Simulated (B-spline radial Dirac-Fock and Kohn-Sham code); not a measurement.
## Successive ionisation energies of californium: Dirac-Fock against NIST

Level of theory: Dirac-Fock ΔSCF + Breit + QED; a B-spline atomic structure program. Each value is the difference of the configuration-average energies of two neighbouring ions in their tabulated ground configurations. Correlation and solid-state effects are left out. NIST's values refer to the lowest levels; many for high charge states are themselves semi-empirical or theoretical. Where a p, d or f shell is open in either ion the computed value averages over both j values and all terms, while the table refers to the lowest levels; that difference holds spin-orbit splitting (largest in heavy or highly charged ions), term energies where several electrons share open shells, and correlation, and it can reach 10 % or more.

```
  ion      configuration  computed (eV)    NIST (eV)         kind  NIST − computed (eV)
Cf⁵⁹⁺           [Kr] 4d3         3780.5     3828 ± 7  theoretical                +47.48
Cf⁶⁰⁺           [Kr] 4d2         3863.5    3915 ± 10  theoretical                +51.45
Cf⁶¹⁺           [Kr] 4d1         3947.2    3998 ± 12  theoretical                +50.80
Cf⁶²⁺  [Ar] 3d10 4s2 4p6         4472.4    4329 ± 15  theoretical               -143.42
Cf⁶³⁺  [Ar] 3d10 4s2 4p5         4555.7    4407 ± 19  theoretical               -148.73
Cf⁶⁴⁺  [Ar] 3d10 4s2 4p4         4639.5    4494 ± 24  theoretical               -145.52
Cf⁶⁵⁺  [Ar] 3d10 4s2 4p3         4723.8    4570 ± 30  theoretical               -153.80
Cf⁶⁶⁺  [Ar] 3d10 4s2 4p2         4808.6    5100 ± 40  theoretical               +291.44
Cf⁶⁷⁺  [Ar] 3d10 4s2 4p1         4893.8    5190 ± 40  theoretical               +296.20
Cf⁶⁸⁺      [Ar] 3d10 4s2         5431.7    5430 ± 50  theoretical                 -1.66
Cf⁶⁹⁺      [Ar] 3d10 4s1         5525.1    5520 ± 50  theoretical                 -5.10
Cf⁷⁰⁺          [Ar] 3d10         8828.0    8730 ± 60  theoretical                -98.00
Cf⁷¹⁺           [Ar] 3d9         9015.4    8900 ± 60  theoretical               -115.37
Cf⁷²⁺           [Ar] 3d8         9204.4    9090 ± 70  theoretical               -114.35
Cf⁷³⁺           [Ar] 3d7         9395.0    9290 ± 90  theoretical               -104.95
Cf⁷⁴⁺           [Ar] 3d6         9587.2    9480 ± 90  theoretical               -107.17
Cf⁷⁵⁺           [Ar] 3d5         9781.0   9660 ± 100  theoretical               -121.00
Cf⁷⁶⁺           [Ar] 3d4         9976.4  10140 ± 110  theoretical               +163.56
```

Task: Where in this range is the largest relative jump, and why?

Result: From Cf⁶⁹⁺ (5525.1 eV) to Cf⁷⁰⁺ (8828.0 eV), a factor of 1.60. The configuration goes from [Ar] 3d10 4s1 to [Ar] 3d10, so the next electron comes out of a deeper subshell.
